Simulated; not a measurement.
Calculated with a radial shooting solver on a logarithmic mesh with Libxc functionals: scalar-relativistic Kohn-Sham, r2SCAN, spin-unpolarised, spherical densities, finite nucleus; meta-GGA in the generalised Kohn-Sham scheme; Fermi nuclear charge, rms radius of each element as measured or else 0.836 A^(1/3) + 0.57 fm. Each species is in its NIST ground configuration. Rank Hf+, Re+, Au+, At+, Hg+, Rn+, W+, Ir+, Pt+, Tl+, Ta+, Pb+, Bi+, Po+, Os+ by Delta-SCF ionisation energy (eV), largest first.

Answer. Au+ 21.376, Tl+ 20.831, Rn+ 20.693, Pt+ 20.067, At+ 18.927, Hg+ 18.691, Ir+ 17.162, Po+ 17.118, Os+ 16.596, Re+ 15.991, Hf+ 15.412, W+ 15.334, Bi+ 15.230, Ta+ 14.610, Pb+ 13.195.

Timing: 30 timed runs behind this took 0.16 to 0.2 s of wall time each (median 0.18 s), on one thread (processor not recorded).
